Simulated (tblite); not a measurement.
Species: C₉H₇N₃.
Z-matrix (Å and degrees, GFN2-xTB geometry), rows numbered from 1:
```
C 
C   1  1.3864
C   2  1.3834  1  118.78
C   3  1.3963  2  118.53  1    -0.10
C   4  1.4707  3  120.13  2  -179.95
N   5  1.3282  4  118.07  3  -179.97
C   6  1.3180  5  117.41  4  -179.97
C   7  1.3893  6  122.34  5    -0.02
C   8  1.3880  7  115.73  6    -0.02
N   9  1.3194  8  122.30  7     0.03
N   4  1.3292  3  122.57  2     0.06
C  11  1.3164  4  118.41  3     0.02
H   1  1.0792  2  121.26  3  -179.92
H   2  1.0808  1  120.70  3  -179.99
H   3  1.0778  2  122.10  1   179.89
H   7  1.0831  6  115.84  5  -179.99
H   8  1.0776  7  122.26  6   179.97
H   9  1.0835  8  121.87  7  -179.93
H  12  1.0826  1  120.92  2  -179.99
```

Computed values, GFN2-xTB/tblite, gas phase, harmonic and unscaled. This tight-binding method is rough: wavenumbers can miss measured ones by several per cent, in bad cases by 10 to 20. One conformer, not necessarily the lowest.

Question: How many normal modes are there?

Answer: 19 atoms, non-linear: 3N − 6 = 51.

Question: What is the point group of the computed structure, and how do the modes divide by symmetry?

Answer: Cs. The vibrations span 35 a′ + 16 a″.

Question: How many distinct wavenumbers does the calculation give?

Answer: 51: Cs has no degenerate species.

Question: How many fundamentals are allowed in the infrared by symmetry?

Answer: 51 of 51: in Cs every mode is allowed. All fundamentals are allowed in the Raman spectrum.

Question: Which of the modes above 1550 cm⁻¹ are stretches that can be named?

Answer: aromatic C–H 3039, 3045, 3053, 3070, 3093, 3105, 3114; not assigned to one kind of bond 1561, 1565, 1577 cm⁻¹.

Question: What zero-point energy do the modes add up to?

Answer: ½Σν̃ = 30707 cm⁻¹ = 3.807 eV (51 modes), 1.625 eV of it from above 1550 cm⁻¹.

Question: How far is the lowest real mode excited at 298.15 K, as a harmonic oscillator?

Answer: θ = hcν̃/k = 39 K for 27.1 cm⁻¹, so N1/N0 = 0.88 and ⟨v⟩ = 1/(exp(θ/T) − 1) = 7.2.

Question: How are the modes spread over the spectrum?

Answer: 4 under 200 cm⁻¹; 7 from 200 to 600 cm⁻¹; 13 from 600 to 1000 cm⁻¹; 17 from 1000 to 1550 cm⁻¹; 3 from 1550 to 2000 cm⁻¹; 7 above 2600 cm⁻¹.

The GFN2-xTB harmonic vibrations run behind this (19 atoms in its input) took 0.69 s on one thread of Arm Neoverse V2, with a peak memory of 0.18 GiB. The host was shared, so the time is rough.
